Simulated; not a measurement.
Values are calculated unless marked as measured or tabulated.
Task: The americium ion Am+, 94 electrons, occupied as [Rn] 5f7 7s1 (the NIST ground configuration). Code: a radial shooting solver on a logarithmic mesh with Libxc functionals. Model: scalar-relativistic Kohn-Sham, BLYP, spin-polarised, spherical densities, finite nucleus; open shells are filled with parallel spins first (spin-orbit coupling, left out, can overturn this in heavy ions); Fermi nuclear charge, rms radius 5.9048 fm. Some entries of the table are withheld. Estimate them.

orbital,occ.,eigenvalue (eV),<r^2> (bohr^2)
1s up,1,-125415.2,0.0002390
1s down,1,-125415.2,0.0002390
2s up,1,-23747.64,0.003553
2s down,1,-23747.61,0.003553
2p up,3,-19517.14,0.003231
2p down,3,-19517.12,0.003231
3s up,1,-6061.516,0.02276
3s down,1,-6060.794,0.02276
3p up,3,-4895.668,0.02471
3p down,3,-4894.912,0.02470
3d up,5,-3930.000,0.02063
3d down,5,-3929.407,0.02063
4s up,1,-1576.194,0.1043
4s down,1,-1575.717,0.1043
4p up,3,-1195.621,0.1227
4p down,3,-1195.222,0.1227
4d up,5,-828.7424,0.1334
4d down,5,-828.3021,0.1333
4f up,7,-446.2692,0.1301
4f down,7,-445.5716,0.1299
5s up,1,-358.8109,0.4393
5s down,1,-356.4936,0.4370
5p up,3,-239.4707,0.5618
5p down,3,-236.4457,0.5583
5d up,5,-118.1790,0.7744
5d down,5,-114.5081,0.7700
6s up,1,(1),2.136
6s down,1,(2),2.182
6p up,3,-29.8478,3.386
6p down,3,-27.1594,3.533
5f up,7,-9.7142,2.218
7s up,1,-9.3711,15.03
7s down,0,-8.4205,16.02
5f down,0,-6.1615,2.661

Result: 
(1) 6s up eigenvalue (eV): -57.9571
(2) 6s down eigenvalue (eV): -54.3938

Cost: the run behind this took 0.46 s of wall time on one thread (processor not recorded).
